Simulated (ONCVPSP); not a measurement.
# Plane-wave convergence, ONCV potential for uranium

- Element: uranium
- Generator: ONCVPSP 4.0.1
- Type: optimised norm-conserving Vanderbilt (ONCV)
- Functional: LDA (Perdew-Wang 92)
- Relativity: fully relativistic
- Frozen core: [Xe] 4f14 5d10
- Valence charge: 14
- Reference configuration: 5f3 6s2 6p6 6d1 7s2
- Partial waves: 6s+7s: rc 2.20 bohr, ncon 4, nbas 9, qcut 5.1 1/bohr, 2 projectors; 6p: rc 3.05 bohr, ncon 3, nbas 6, qcut 4.7 1/bohr, 2 projectors, debl 0.4 Ha; 6d: rc 3.60 bohr, ncon 4, nbas 9, qcut 5.2 1/bohr, 2 projectors, debl 1 Ha; 5f: rc 1.45 bohr, ncon 4, nbas 9, qcut 13.5 1/bohr, 2 projectors, debl 1.9 Ha
- Local potential: polynomial inside 1.40 bohr (lpopt 3, dvloc0 2 Ha)
- Core correction: none

Open shells are filled in proportion to 2j + 1.

In the p channel the program set the typed energies aside and used -0.777, 0.250 Ha (j = l + 1/2; the other j can differ).

For each optimised wave give the share of its norm inside rc, the residual kinetic energy above qcut (Ha) and the cutoffs (Ha) for errors of 10, 1, 0.1 and 0.01 mHa per electron.

| wave | norm inside rc | residual KE | 10 mHa | 1 mHa | 0.1 mHa | 0.01 mHa |
| --- | --- | --- | --- | --- | --- | --- |
| 6s | 0.929 | 2.3e-05 | 7.7 | 10.2 | 11.8 | 22.9 |
| 7s | 0.061 | 1.7e-05 | 6.3 | 9.3 | 11.5 | 15.0 |
| 6p j=3/2 | 0.947 | 2.0e-07 | 3.4 | 4.4 | 5.4 | 7.5 |
| p projector 2 j=3/2 | 0.083 | 1.6e-07 | 2.6 | 3.8 | 5.3 | 8.4 |
| 6p j=1/2 | 0.982 | 1.1e-08 | 4.7 | 6.2 | 7.5 | 8.6 |
| p projector 2 j=1/2 | 0.112 | 5.1e-08 | 3.5 | 5.0 | 6.3 | 7.3 |
| 6d j=5/2 | 0.644 | 3.9e-10 | 3.3 | 4.8 | 6.3 | 7.7 |
| d projector 2 j=5/2 | 0.245 | 1.0e-09 | 4.0 | 5.3 | 6.4 | 7.2 |
| 6d j=3/2 | 0.701 | 4.2e-10 | 3.7 | 5.3 | 6.9 | 8.3 |
| d projector 2 j=3/2 | 0.254 | 5.7e-10 | 4.3 | 5.7 | 7.0 | 8.2 |
| 5f j=7/2 | 0.559 | 1.4e-07 | 44.4 | 56.0 | 65.3 | 73.3 |
| f projector 2 j=7/2 | 0.073 | 6.3e-09 | 40.1 | 52.8 | 63.5 | 72.7 |
| 5f j=5/2 | 0.585 | 4.7e-08 | 45.4 | 56.9 | 66.2 | 74.1 |
| f projector 2 j=5/2 | 0.071 | 7.6e-09 | 41.0 | 53.5 | 64.2 | 73.2 |

The occupied waves need 57 Ha and 66 Ha for 1 and 0.1 mHa. Note: no bound ghost flagged; GHOST(+) flagged for s at 48.6 eV, p3/2 at 69.2 eV. 2 of 4 tests not solved or not reliable.

Timing: the ONCVPSP run behind this needed 14 s (wall time) on one thread (processor not recorded). The command was `oncvpspr.x < U.dat > U.out`.
